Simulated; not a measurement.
Two structures of CH$_{4}$BF$_{3}$O, singlet, reached by relaxing down either side of one saddle point (PBE0-D4/def2-TZVP). Energies are electronic, without zero-point energy. Program: an electronic-structure code. Basis: def2-TZVPP and def2-QZVPP. Cores are frozen in the correlated methods. Extrapolation: Hartree–Fock as exp(−7.88 √X), correlation as X^−2.97. First:

```csv
atom,x (Å),y (Å),z (Å)
B1,0.1060,-1.3688,-0.1394
F2,0.4286,-1.9728,-1.3067
F3,-1.1077,-1.6484,0.3797
F4,1.1160,-1.2922,0.7670
H5,0.6564,0.4464,-1.2433
O6,-0.0803,0.2313,-0.6594
C7,-0.2376,1.2278,0.3643
H8,-1.0941,0.9154,0.9556
H9,-0.4398,2.1877,-0.1089
H10,0.6526,1.2734,0.9912
```

Second:

B1  (-0.418, -1.263, 0.648)
F2  (0.661, -0.044, -2.672)
F3  (-0.508, -2.463, 0.120)
F4  (-0.731, -1.091, 1.920)
H5  (0.413, -0.261, -1.797)
O6  (-0.010, -0.238, -0.128)
C7  (0.120, 1.088, 0.389)
H8  (-0.728, 1.337, 1.026)
H9  (0.154, 1.761, -0.465)
H10  (1.046, 1.173, 0.959)
(Å)

(1) Which bonds change from the first to the second?

(2) Give the saddle point's structure and its height above each. (An estimate is asked for; the value comes from the calculation.)

The T1 diagnostic stays at or below 0.012.

Results:

(1) BF₃ ([F][B]([F])[F]) + CH₄O ([CH3][OH]) → CH₃BF₂O ([CH3][O][B]([F])[F]) + HF; bonds formed: F2–H5; dative contacts that become bonds: B1–O6; bonds broken: B1–F2, H5–O6.

(2) The calculation gives: 1.255 eV above the first and 0.923 eV above the second (CCSD(T) at an estimated basis limit (MP2 extrapolated from triple and quadruple zeta, plus CCSD(T) − MP2 in triple zeta)).
```
atom    x (Å)    y (Å)    z (Å)
  B1  -0.1119  -1.2044  -0.0002
  F2   0.8736  -1.2474  -1.3697
  F3  -1.0597  -2.1140  -0.1835
  F4   0.6744  -1.3076   1.0714
  H5   0.3913  -0.2580  -1.3039
  O6  -0.4519   0.1640  -0.4327
  C7  -0.1310   1.2764   0.3994
  H8  -0.7765   1.2635   1.2781
  H9  -0.3212   2.1810  -0.1759
 H10   0.9131   1.2462   0.7170
```

The step is the kind of ligand exchange by which a precursor binds to a hydroxyl group, or is hydrolysed, in atomic layer deposition of oxides.

Labels in which every atom is bracketed show which atoms are joined, not bond orders.

For scale, one of the runs: CCSD(T)/def2-TZVPP, 242 basis functions, launched by `dft run in.yaml --threads 8 --pin off --events-out ev --progress --plain --max-ram 19148MiB`. The run took 2.1 min on 8 CPU threads of an Arm Neoverse V1 (shared host), with 5.5 GiB of host memory at its peak.
